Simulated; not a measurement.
Reactions of BBr₂F (`FB(Br)Br`).

Computed with an electronic-structure code on PBE0-D4/def2-TZVP structures; ΔE is electronic, products minus reactants. CCSD(T)/CBS adds triple-zeta CCSD(T) − MP2 to the extrapolated MP2 energy (def2 sets, frozen cores). This one scheme is used for every species, atoms too. DFT in def2-TZVPP. Open shells (•) are unrestricted, without spin–orbit coupling. Spin–orbit coupling would lower the free atoms: a little for B, F; clearly for Br. Bonds to Br are less sure, by a few kJ/mol each and by 10 to 20 or more in all where they break to atoms, as the def2 sets lack core-valence functions. Scalar relativity is left out up to krypton. One conformer a species, not always the lowest.

| reaction | CCSD(T)/CBS(def2) (kJ/mol) |
| --- | --- |
| `FB(Br)Br` + HBr → `BrB(Br)Br` + H–F | 57 |
| `FB(Br)Br` + H₂O → `OB(Br)Br` + H–F | ? |
| `FB(Br)Br` → B• + 2 Br• + F• | ? |
| `FB(Br)Br` + HCl → `ClB(Br)Br` + H–F | 51 |
| `FB(Br)Br` + `OCBCl` → `OCB(F)Br` + `ClBBr` | -11 |
| `FB(Br)Br` + H₂ → `BrBBr` + H–F | 103 |

(1) Fill in the missing values. (An estimate is asked.)

Largest T1 diagnostic: 0.014, for B•.

Results:

(1) The calculation gave: `FB(Br)Br` + H₂O → `OB(Br)Br` + H–F: -1.9 kJ/mol; `FB(Br)Br` → B• + 2 Br• + F•: +1430.3 kJ/mol.

Wall times of runs on species here (2 to 8 atoms): PBE0-D4/def2-TZVPP single point (13 runs), 0.05 to 3.1 s each; PBE0-D4/def2-TZVP vibrational analysis (12 runs), 0.15 to 99 s each. They ran on 2 to 4 threads of various AMD EPYC, Arm Neoverse and Intel Xeon processors (where recorded). Some hosts were shared with other jobs. The program was a development build.
